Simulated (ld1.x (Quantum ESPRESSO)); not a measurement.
## PBE TM dataset for aluminium (Al), non-relativistic all-electron reference.

ld1.x (Quantum ESPRESSO) 7.5 input, shortened:

```
&input
   title='Al', zed=13., rel=0, dft='PBE', iswitch=3,
   config='[Ne] 3s1.5 3p1.5'
 /
 &inputp
   pseudotype=2, tm=.true., lloc=-1, rcloc=0.75,
   nlcc=.false.
 /
2
2S  1  0   2.00   0.00  0.70  0.70  0.0
2P  2  1   6.00   0.00  1.15  1.15  0.0
 &test
   configts(1)='2s2 2p6 3s1.5 3p1.5'
 /
```

Occupied shells without a wave of their own: 3p, 3s. They enter only through the test configuration that unscreens the potential.

All-electron outer shells of the reference configuration (PBE, non-relativistic, ld1.x):

| shell | level (eV) | outermost node (bohr) | outermost maximum (bohr) |
| --- | --- | --- | --- |
| 1s | -1508.63 | – | 0.08 |
| 2s | -108.64 | 0.17 | 0.50 |
| 2p | -70.60 | – | 0.43 |
| 3s | -8.15 | 0.80 | 2.09 |
| 3p | -3.04 | 0.82 | 2.61 |

Question: Does the generator finish with these settings?

Answer: Yes, a potential is produced.

Question: Estimate the cutoffs (Ry, on a coarse ladder) from which the occupation-weighted sum of valence levels, in a spherical-Bessel basis at the reference potential, stays within 10 and 1 mRy of its value at 400 Ry.

Answer: 260 Ry and over 300 Ry.

Question: Does the potential have ghost states?

Answer: No extra level below or beside the all-electron valence levels (s, p, d, f tested).

Question: Which valence shell sets the plane-wave cutoff?

Answer: 2s: its level needs 300 Ry to come within 1 mRy, against 200 Ry for 2p.

Question: Tests: 2s2 2p6 3s2 3p1; 2s2 2p6 3s2 3p0; 2s2 2p6 3s1 3p0; 2s2 2p6 3s1 3p1; 2s2 2p6 3s0 3p0; 2s2 2p5 3s2 3p1; 2s1 2p6 3s2 3p1. Which has the largest error in its energy relative to the reference configuration, and how large is it?

Answer: 2s2 2p5 3s2 3p1, with +459 meV (all-electron minus pseudo) on +80.33 eV.

The run behind this took 0.76 s (wall time) on one thread (processor not recorded).
